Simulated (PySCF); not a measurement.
def2 core potentials replace the inner electrons of I. The geometry has Ih symmetry (within 0.05 Å) and had no frequency check at the DFT level, so a distortion to lower symmetry isn't ruled out.

# [B12I12]2- (charge -2, multiplicity 1)

Computed with PBE-D3(BJ)/def2-SVPD // B3LYP-D3(BJ)/def2-SVP in PySCF.

- HOMO = -0.27 eV
- total energy = -105329.01 eV
- cost = around 4 core-hours (rough)

```xyz
24

B     -0.8106     1.3042     0.7339
B      0.5352     1.5607    -0.4174
B     -0.5352    -1.5607     0.4174
B      1.0293    -0.9158     0.9992
B     -1.0293     0.9158    -0.9992
B      0.8591     0.8549     1.1949
B     -0.5052    -0.2264     1.6094
B      0.8106    -1.3042    -0.7339
B     -0.8591    -0.8549    -1.1949
B      0.5052     0.2264    -1.6094
B      1.6724     0.1888    -0.2533
B     -1.6724    -0.1887     0.2533
I     -1.8523     2.9801     1.6769
I      1.2230     3.5663    -0.9537
I     -1.2230    -3.5663     0.9537
I      2.3520    -2.0925     2.2833
I     -2.3520     2.0925    -2.2833
I      1.9631     1.9535     2.7303
I     -1.1545    -0.5172     3.6774
I      1.8523    -2.9801    -1.6769
I     -1.9631    -1.9534    -2.7303
I      1.1545     0.5172    -3.6774
I      3.8214     0.4313    -0.5789
I     -3.8214    -0.4313     0.5789
```
Charge -2, spin multiplicity 1.
